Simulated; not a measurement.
PBE against PBE0 for AlF(OH)2, multiplicity 1. Each level is taken at its own relaxed geometries (where no basis is named, def2-TZVP; correlated levels with the program's default frozen cores; DFT functionals carry a dispersion term only where D3 is named).

The structure compared is the lowest at PBE0 among those that both levels reach and that pass the checks made (modes over 15 cm⁻¹, clear bonding, no singlet with degenerate open orbitals and, where defined, T1 under 0.022 for singlets or 0.03 for open shells and <S²> within 0.1 of the pure value). Its geometry at PBE:

```xyz
6

Al     0.3655     0.0000     0.1254
O     -0.4469     0.0000     1.6177
H     -1.4139     0.0000     1.6417
O     -0.4964     0.0000    -1.3434
H     -0.0338     0.0000    -2.1929
F      2.0257     0.0000     0.1516
```
Charge 0, spin multiplicity 1.

```tsv
quantity	PBE	PBE0	MP2
[OH][Al]([OH])[F] (C2v) above [OH][Al]([OH])[F] (Cs) [another conformation, H–O–Al–O torsions 180° against 0/180°] (kcal/mol)	0.1	…	0.2
mean F–Al bond (Å)	1.660	…	1.649
mean O–Al bond (Å)	1.701	…	1.692
mean O–H bond (Å)	0.967	…	0.960
highest mode (cm⁻¹)	3800	…	3921
harmonic zero-point energy (kcal/mol)	18.29	…	18.82
```

Problem. Estimate the withheld PBE0 values from the levels shown.

Solution. 
- [OH][Al]([OH])[F] (C2v) above [OH][Al]([OH])[F] (Cs) [another conformation, H–O–Al–O torsions 180° against 0/180°] (kcal/mol), PBE0: 0.2
- mean F–Al bond (Å), PBE0: 1.642
- mean O–Al bond (Å), PBE0: 1.682
- mean O–H bond (Å), PBE0: 0.956
- highest mode (cm⁻¹), PBE0: 3967
- harmonic zero-point energy (kcal/mol), PBE0: 18.96

PBE − PBE0: [OH][Al]([OH])[F] (C2v) above [OH][Al]([OH])[F] (Cs) [another conformation, H–O–Al–O torsions 180° against 0/180°] (kcal/mol) -0.1; mean F–Al bond (Å) +0.018; mean O–Al bond (Å) +0.019; mean O–H bond (Å) +0.012; highest mode (cm⁻¹) -166; harmonic zero-point energy (kcal/mol) -0.67.

Energy differences are electronic, without zero-point terms. The ab initio and DFT runs are restricted. MP2 started from a stationary point reached with PBE0/def2-TZVP. Only some starts were tried; other isomers or loose complexes may lie lower. Modes are matched by rank, not by symmetry. 

PBE0 is itself an approximate functional, so these are differences between two approximations. Differences are taken before rounding.
Bonds are judged by distance (1.2 times the sum of covalent radii, 1.32 for bridging hydrogen, 1.5 where pieces are held stiffly; atoms across a flat four-ring of two O, N, S or halogen bridges, and doubly bridged s-block atoms, are not joined).
